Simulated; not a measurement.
Values are calculated unless marked as measured or tabulated.
Polarisability of neutral mendelevium, [Rn] 5f13 7s2, at imaginary frequency. Level of theory: scalar-relativistic Kohn-Sham, LDA (Slater exchange, VWN5 correlation), spin-polarised, spherical densities, finite nucleus; open shells are filled with parallel spins first (spin-orbit coupling, left out, can overturn this in heavy ions); Fermi nuclear charge, rms radius 5.89 fm (estimated from 0.836 A^(1/3) + 0.57 fm) (a radial shooting solver on a logarithmic mesh with Libxc functionals). Response by self-consistent Sternheimer equations with the Hartree and adiabatic LDA kernel, the relativistic mass of each level held fixed and spin-orbit coupling left out.

w (hartree),alpha1(iw) (bohr^3)
0.00266,105.1
0.0143,104.2
0.0360,99.52
0.0697,87.05
0.118,66.94
0.186,45.67
0.280,29.14
0.413,18.36
0.605,11.79
0.892,7.690
1.35,4.914
2.12,2.904
3.59,1.476
6.94,0.5661
17.5,0.1254

Static values: alpha1 = 105.2 bohr^3 (15.58 angstrom^3; uncoupled 184.1). C6 = 1417, triple-dipole C9 = 104400 atomic units. One-pole (London) frequency 4 C6 / (3 alpha1^2) = 0.171 hartree, against 0.157 for minus the highest occupied eigenvalue. Recommended static value: 109 bohr^3 (Schwerdtfeger and Nagle, 2023 table).

Run time: the run behind this took 6.7 s of wall time on one thread (processor not recorded).
